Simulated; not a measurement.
`CBC(Cl)Br` + HCl → `CBCl` + `ClCBr`  (ligand exchange at a B–C bond)

Computed with an electronic-structure code on PBE0-D4/def2-TZVP structures; ΔE is electronic, products minus reactants. CBS: MP2 limit from def2 TZ/QZ plus the TZ coupled-cluster correction, frozen cores. This one scheme is used for every species. DFT in def2-TZVPP. For Br outer-core shells are correlated without core-valence functions, which leaves a few kJ/mol of doubt a bond. Scalar relativity is left out up to krypton. Each species was taken in one conformer, which may not be the lowest. Close contacts that the SMILES don't draw, and that count in the energies: Br···B 2.46 Å in `CBC(Cl)Br`.

| level | ΔE (kcal/mol) |
| --- | --- |
| r2SCAN | -18.3 |
| HF/def2-QZVPP | -24.7 |

What does CCSD(T)/CBS give? (Estimate.)

The program gave: -17.6 kcal/mol. The listed levels differ from it by -0.7, -7.1 kcal/mol.

Largest T1 diagnostic among the species: 0.011.

The D4 term adds +2.5 kcal/mol with B3LYP and +1.4 kcal/mol with PBE0; it sums over pairs of atoms, weighted by their polarisabilities, and B3LYP, whose exchange is more repulsive, gets the larger term. In def2-TZVPP, CCSD(T) changes the Hartree–Fock value by +7.1 kcal/mol (the triples alone add +1.0 kcal/mol) and MP2 changes it by +7.3 kcal/mol.

B3LYP here is the variant with VWN-RPA as its local correlation; programs differ in this.

CCSD(T)/CBS has its own doubt, a few kJ/mol and more with outer-core shells, so smaller differences from it don't rank the levels.

Wall-clock times of runs on species here (2 to 10 atoms): CCSD(T)/def2-QZVPP single point, 0.95 s on 2 threads; PBE0-D4/def2-TZVP relaxation (4 runs), 0.65 to 50 s each on 2 to 4 threads; CCSD(T)/def2-TZVPP single point (4 runs), 0.25 s to 4.5 min each on 2 to 4 threads; PBE0-D4/def2-TZVP vibrational analysis (3 runs), 1.5 to 52 s each on 2 to 4 threads. They ran on Arm Neoverse V1 or Arm Neoverse V2 (where recorded). Some hosts were shared with other jobs. The program was a development build.
